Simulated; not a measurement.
Reaction (redistribution): `N=C=C[SiH2][SiH3]` + `C=C[N]([GeH3])C(C)(C)C` → `C=CN([SiH3])C(C)(C)C` + `N=C=C[SiH2][GeH3]`

Gas-phase electronic energies from the program, PBE0-D4/def2-TZVP geometries. CCSD(T)/CBS adds triple-zeta CCSD(T) − MP2 to the extrapolated MP2 energy (def2 sets, frozen cores). Functionals use def2-TZVPP. B3LYP here is the variant with VWN-RPA as its local correlation; programs differ in this. For Ge outer-core shells are correlated without core-valence functions, which leaves a few kJ/mol of doubt a bond. Scalar relativity is left out up to krypton. Each species was taken in one conformer, which may not be the lowest.

```
         level  ΔE (kJ/mol)  difference from CCSD(T)/CBS
     r2SCAN-D4        -56.9                         -1.6
      B3LYP-D4        -58.1                         -2.8
       ωB97X-V        -54.6                          0.7
       ωB97M-V        -60.8                         -5.5
        B2PLYP        -56.9                         -1.6
        r2SCAN        -56.9                         -1.6
          PBE0        -55.1                          0.2
MP2/def2-TZVPP        -54.8                          0.5
 HF/def2-QZVPP        -60.6                         -5.3
  HF/CBS(def2)        -60.7                         -5.4
   CCSD(T)/CBS        -55.3                            0
```

Largest T1 diagnostic among the species: 0.015.

In def2-TZVPP, CCSD(T) changes the Hartree–Fock value by +7.2 kJ/mol (the triples alone add +1.8 kJ/mol) and MP2 changes it by +4.9 kJ/mol.

CCSD(T)/CBS has its own doubt, a few kJ/mol and more with outer-core shells, so smaller differences from it don't rank the levels.

Wall-clock times of runs on species here (12 to 23 atoms): PBE0-D4/def2-TZVPP single point (4 runs), 1.9 to 9 s each on 4 threads, plus one NVIDIA H100 GPU for 2 of the runs; PBE0-D4/def2-TZVP vibrational analysis, 99 s on 4 threads. They ran on various AMD EPYC, Arm Neoverse and Intel Xeon processors. The hosts and some GPUs were shared, and the program was a development build.
